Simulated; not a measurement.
All-electron atom: Pu IV in [Rn] 5f3 6d1 7p1 (not the ground configuration). Calculated with a radial shooting solver on a logarithmic mesh with Libxc functionals: scalar-relativistic Kohn-Sham, SCAN, spin-polarised, spherical densities, finite nucleus; open shells are filled with parallel spins first (spin-orbit coupling, left out, can overturn this in heavy ions); meta-GGA in the generalised Kohn-Sham scheme; Fermi nuclear charge, rms radius 5.8948 fm.

Radial electron density D(r) = 4 pi r^2 rho(r):

| r (bohr) | D(r) (e/bohr) | spin D(r) |
|---|---|---|
| 0.001898 | 53.01 | 0.000111 |
| 0.002613 | 73.66 | 0.000154 |
| 0.00357 | 96.57 | 0.000207 |
| 0.004916 | 119.0 | 0.000280 |
| 0.006716 | 133.8 | 0.000399 |
| 0.009249 | 135.8 | 0.000659 |
| 0.01264 | 126.3 | 0.00124 |
| 0.0174 | 120.0 | 0.00239 |
| 0.02377 | 137.3 | 0.00412 |
| 0.03274 | 173.7 | 0.00630 |
| 0.04473 | 184.1 | 0.0104 |
| 0.06159 | 154.9 | 0.0267 |
| 0.08415 | 154.2 | 0.0780 |
| 0.1159 | 179.9 | 0.215 |
| 0.1583 | 138.1 | 0.502 |
| 0.218 | 113.2 | 0.809 |
| 0.2978 | 129.5 | 0.528 |
| 0.4102 | 75.95 | -0.00751 |
| 0.5648 | 43.98 | 0.893 |
| 0.7717 | 35.12 | 2.58 |
| 1.063 | 18.40 | 2.98 |
| 1.452 | 11.09 | 2.11 |
| 1.999 | 4.902 | 1.10 |
| 2.731 | 1.320 | 0.698 |
| 3.761 | 0.5017 | 0.474 |
| 5.139 | 0.1370 | 0.137 |
| 7.077 | 0.008560 | 0.00856 |

D(r) has 4 maxima, at r = 0.00820, 0.0410, 0.115, 0.282 bohr, and minima at 0.0167, 0.0723, 0.201 bohr, inside which lie 1.84, 10.79, 30.04 electrons.

Timing: the calculation behind this took 0.41 s of wall time on one thread (processor not recorded).
